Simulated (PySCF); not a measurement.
SiGe2H6

SiGe2H6 is a germylene (divalent Ge1, bonded to 1 Ge + 1 Si), neutral, singlet. The structure, one conformer, was relaxed in the gas phase by PBE0-D3(BJ)/def2-SVP. No frequency run checks that it is a minimum.

The lowest triplet lies only 0.97 eV up at this geometry (Tamm-Dancoff CAM-B3LYP/def2-SVPD) and falls further when it relaxes, so it may lie near or below this singlet. Shieldings at and next to the centre that carries it rest on this small gap and are unreliable.

SMILES: [SiH3][Ge][GeH3]

```tsv
atom	x (Å)	y (Å)	z (Å)
Ge1	0.061	1.345	-1.228
Si2	-1.725	0.053	-0.166
Ge3	1.727	0.025	0.075
H4	-1.405	-1.376	0.155
H5	-1.900	0.784	1.138
H6	-3.033	0.097	-0.892
H7	3.063	0.767	0.290
H8	2.018	-1.205	-0.821
H9	1.240	-0.510	1.440
```

Shieldings: GIAO PBE0/pcSseg-2. Shifts are against computed references at the same level: H TMS (σ 31.24 ppm), Si TMS (σ 341.3 ppm). Core levels by delta-SCF with SCAN, pcX-2 on the ionised atom and pcseg-1 elsewhere, spin-free X2C (2p3/2 is the spin-free 2p value less a third of a first-order spin-orbit splitting); from the vacuum level, for chosen atoms.

**Question.** Give the shieldings and core levels atom by atom.

**Answer.** 
```csv
atoms,bonded to,σ (ppm),δ (ppm),core level (eV)
Ge1,1 Ge + 1 Si,-1455.5,-,-
Si2,1 Ge + 3 H,405.9,-64.6,2p3/2 106.19
Ge3,1 Ge + 3 H,1571.6,-,-
H4 H5 H6,1 Si,26.51,4.73,-
H7 H8 H9,1 Ge,26.50,4.74,-
```

Values are those of this one static structure, with the three H of a rotating XH3 group averaged; atoms that internal rotation interchanges would show their mean in an NMR spectrum.

**Question.** By CAM-B3LYP/def2-SVPD (TDDFT singlets, Tamm-Dancoff triplets, ionisation by delta-SCF), where does absorption start, and what does vertical ionisation take?

**Answer.** The lowest singlet lies at 1.79 eV (f 0.002), the strongest of the first 6 at 5.58 eV (f 0.092), the lowest triplet at 0.97 eV; vertical ionisation takes 8.51 eV.

Shieldings and excitations lack spin-orbit coupling, which matters at and next to atoms heavier than Zn.

Run times: 3 timed runs behind this (inputs of 9 atoms) took 3.2 to 37 s of wall time each, on one thread of Intel Xeon 6975P-C. For example: PBE0/pcSseg-2 NMR shielding, 27 s; TDDFT CAM-B3LYP/def2-SVPD, 37 s. Each time covers all that its run computed. The hosts were shared with other jobs, which can slow a run.
